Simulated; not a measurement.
Z-matrix (Å, degrees):
```
B
O 1 1.522
Cl 1 1.855 2 106.8
O 1 1.521 2 107.1 3 114.2
O 1 1.383 2 110.0 3 -126.4
C 2 1.270 1 122.0 3 -91.2
C 4 1.271 1 122.0 2 -23.0
H 5 0.957 1 112.6 2 120.3
C 6 1.383 2 123.7 1 -9.3
H 6 1.090 2 115.0 1 173.3
H 7 1.090 4 115.0 1 -173.3
H 9 1.079 6 121.5 2 -179.4
```

Total charge 0; spin multiplicity 1.

Question: List the B3LYP/def2-TZVPP orbital energies in eV (the Gaussian-basis code of the program). (Best estimate.)

Answer: Computed: Occupied: -2761.35, -522.27, -522.27, -519.93, -280.35, -280.35, -277.77, -256.13, -195.14, -195.01, -195.01, -186.18, -30.87, -29.87, -27.30, -22.58, -21.58, -19.26, -18.17, -15.66, -15.59, -14.29, -13.48, -13.47, -12.66, -11.93, -11.31, -11.21, -9.43, -9.40, -8.56, -8.00, -7.96, -7.83. Lowest empty: -2.94, 0.51, 0.76, 1.41, 1.57, 2.31, 2.51, 3.00.

B3LYP here is the variant with VWN-RPA as its local correlation; programs differ in this.
